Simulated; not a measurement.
Coulomb parameter of the 6d shell of the bohrium ion Bh3+ in the model configuration [Rn] 5f14 6d3 7p1, as a second difference U = [E(n + 1) + E(n - 1) - 2 E(n)] / (1)^2 with all orbitals relaxed. "Bare": the charge of the atom changes with n. "Screened": the 7p shell takes up the change at fixed total charge, which measures U(6d,6d) + U(7p,7p) - 2 U(6d,7p). All-electron calculation, scalar-relativistic Kohn-Sham, r2SCAN, spin-unpolarised, spherical densities, finite nucleus; meta-GGA in the generalised Kohn-Sham scheme; Fermi nuclear charge, rms radius 5.97 fm (estimated from 0.836 A^(1/3) + 0.57 fm). Program: a radial shooting solver on a logarithmic mesh with Libxc functionals.

case             configuration  E - E(n) (eV)
start        [Rn] 5f14 6d3 7p1          0.000
bare +1      [Rn] 5f14 6d4 7p1        -28.344
bare -1      [Rn] 5f14 6d2 7p1         39.340
screened +1      [Rn] 5f14 6d4        -11.219
screened -1  [Rn] 5f14 6d2 7p2         12.304

U(bare) = 10.996 eV, U(screened by 7p) = 1.085 eV, against the Slater integral F0(6d,6d) = 13.289 eV with frozen orbitals.

Cost: 5 timed runs behind this took 0.21 to 0.23 s of wall time each (median 0.22 s), on one thread (processor not recorded).
